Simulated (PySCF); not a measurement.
Several orderings of computed values.

Each SMILES stands for a single optimised conformer of the isolated species (atoms past krypton carry core potentials, spin–orbit coupling is left out). Electronic properties by PySCF.

The conformers computed, where there is a choice (atom-mapped SMILES and torsion angles):
- `[CH3:1][CH2:2][GeH2:3][GeH2:4][SiH3:5]`: C1–C2–Ge3–Ge4 57°, C2–Ge3–Ge4–Si5 43°
- `[OH:1][CH2:2][c:3]1[cH:4][s:5][c:6]2[cH:7][cH:8][nH:9][c:10]12`: O1–C2–C3–C4 -144°, H–O1–C2–C3 60°

The conformers of `C[C@H]1CC[N]([GeH3])C1` and `C#C[Si@H]1NCCN1C` aren't listed.

**Question.** Rank by vertical ionisation energy, highest first (ΔSCF wB97X-D/def2-SVPD at PBE0-D3(BJ)/def2-SVP geometries).
A. `[H][Sb]([CH3])[CH3]`
B. `[GeH2]([CH2]C)[GeH2][SiH3]`
C. `C[C@H]1CC[N]([GeH3])C1`
D. `[H][Si]([H])(C)N(C)C`

**Answer.** B (9.38 eV), A (8.84 eV), D (8.15 eV), C (8.04 eV).

**Question.** Give the two extremes of that set in kJ/mol.

**Answer.** `C[C@H]1CC[N]([GeH3])C1`: 776 kJ/mol; `C[CH2][GeH2][GeH2][SiH3]`: 905 kJ/mol.

**Question.** Rank by lowest triplet excitation (Tamm–Dancoff), highest first (TDA wB97X-D/def2-SVPD at PBE0-D3(BJ)/def2-SVP geometries).
A. `C[C@H]1CC[N]([GeH3])C1`
B. `[GeH2]([SiH3])[GeH2][CH2]C`
C. `[H][Sb]([CH3])[CH3]`
D. `[H][Si]([H])(C)N(C)C`

**Answer.** B (6.02 eV), D (5.86 eV), A (5.50 eV), C (4.85 eV).

**Question.** By how much do the two ends of that ranking differ?

**Answer.** By 1.17 eV, between `C[CH2][GeH2][GeH2][SiH3]` and `[H][Sb]([CH3])[CH3]`.

**Question.** Rank by lowest singlet excitation, lowest first (TDDFT wB97X-D/def2-SVPD at PBE0-D3(BJ)/def2-SVP geometries).
A. `c1c[nH]c2c(csc21)CO`
B. `C1CN[Si@@H](N1C)C#C`
C. `C[SiH2]N(C)C`
D. `[H][Sb]([CH3])[CH3]`

**Answer.** A (5.15 eV), B (5.37 eV), D (5.77 eV), C (5.95 eV).

**Question.** Give the two extremes of that set as wavelengths.

**Answer.** `OCc1csc2cc[nH]c12`: 241 nm; `[H][Si]([H])(C)N(C)C`: 208 nm.

**Question.** Rank by HOMO energy, lowest first (wB97X-D/def2-SVPD at PBE0-D3(BJ)/def2-SVP geometries).
A. `C[C@H]1CC[N]([GeH3])C1`
B. `OCc1c2[nH]ccc2sc1`
C. `[H][Sb]([CH3])[CH3]`
D. `[H][Si]([H])([H])NC(C)C`
E. `C[CH2][GeH2][GeH2][SiH3]`

**Answer.** E (-9.31 eV), D (-8.59 eV), C (-8.42 eV), A (-8.06 eV), B (-7.60 eV).

**Question.** Give the two extremes of that set in hartree.

**Answer.** `C[CH2][GeH2][GeH2][SiH3]`: -0.342 Eh; `OCc1csc2cc[nH]c12`: -0.279 Eh.

**Question.** Rank by static isotropic polarisability, highest first (wB97X-D/def2-SVPD at PBE0-D3(BJ)/def2-SVP geometries).
A. `[CH3][SbH][CH3]`
B. `C[C@H]1CC[N]([GeH3])C1`
C. `c1c2scc(CO)c2[nH]c1`
D. `[H][Si]([H])(C)N(C)C`

**Answer.** C (109.5 au), B (96.2 au), D (74.0 au), A (72.0 au).

**Question.** Rank by HOMO–LUMO gap, lowest first (wB97X-D/def2-SVPD at PBE0-D3(BJ)/def2-SVP geometries).
A. `CN1[Si@H](NCC1)C#C`
B. `CN(C)[SiH2]C`
C. `OCc1csc2cc[nH]c12`
D. `[H][Si]([H])([H])NC(C)C`
E. `C[CH2][GeH2][GeH2][SiH3]`

**Answer.** C (8.93 eV), A (9.54 eV), B (10.18 eV), D (10.65 eV), E (10.79 eV).

**Question.** By how much do the two ends of that ranking differ?

**Answer.** By 1.86 eV, between `C[CH2][GeH2][GeH2][SiH3]` and `OCc1csc2cc[nH]c12`.

The pairwise dispersion term of wB97X-D wasn't added to the energies; at a given geometry it leaves orbitals and properties as they are.

Run times: 7 timed runs behind this (TDDFT wB97X-D/def2-SVPD; inputs of 10 to 20 atoms) needed 22 s to 4.5 min of wall time each (median 93 s), on one thread of Arm Neoverse N1 or Arm Neoverse V1 (where recorded). Some hosts were shared with other jobs.
